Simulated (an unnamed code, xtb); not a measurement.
One start, two levels: AlBF6, start arrangement: direct bond, ends eclipsed.

```xyz
8

Al    -0.3021    -0.6403    -0.6740
B      0.3314     0.7025     0.7395
F     -0.5785     0.1915    -2.2233
F     -1.8216    -1.4048    -0.1496
F      0.9295    -1.9039    -0.9084
F      0.4105     1.9932     0.1772
F     -0.5742     0.7287     1.8199
F      1.6051     0.3333     1.2188
```
Charge 0, spin multiplicity 1.

With GFN2-xTB as run in xtb the first stationary point (saddle of order 3, 80i, 80i, 33i cm⁻¹; C3v, probably held by the symmetry of the start) lies 69.3 kcal/mol below the start; after following the imaginary mode down by a further 10.2 kcal/mol, the atoms rearrange to a network that is three-dimensional, 7 bonds (1 Al with 4 neighbours, 1 B with 3 neighbours, 5 F with 1 neighbour, 1 F with 2 neighbours); point group C1.

What does PBE0-D3(BJ)/def2-TZVP, restricted in the unnamed code give from the same start?

A different structure: the first stationary point (no bound minimum reached, the pieces drift apart) lies 139.3 kcal/mol below the start; it ends as separated AlF3 + BF3 (closest contact Al1···B2 12.9 Å), SMILES FB(F)F.[F][Al]([F])[F]; point group C3v.
Distances (Å): Al1–F3 1.629, Al1–F4 1.629, Al1–F5 1.629, B2–F6 1.311, B2–F7 1.311, B2–F8 1.311; angles (°): F3–Al1–F4 120.0, F3–Al1–F5 120.0, F4–Al1–F5 120.0, F6–B2–F7 120.0, F6–B2–F8 120.0, F7–B2–F8 120.0; closest contact between the pieces: Al1···B2 12.87. PBE0-D3(BJ): Another start of this set ends 19.1 kcal/mol lower at this level (three-dimensional, 8 bonds (1 Al with 4 neighbours, 1 B with 4 neighbours, 4 F with 1 neighbour, 2 F with 2 neighbours); C2v).
PBE0-D3(BJ): Distances between the pieces and their soft modes are only loosely converged. Bonds are judged by distance (1.2 times the sum of covalent radii, 1.32 for bridging hydrogen, 1.5 where pieces are held stiffly; atoms across a flat four-ring of two O, N, S or halogen bridges, and doubly bridged s-block atoms, are not joined).
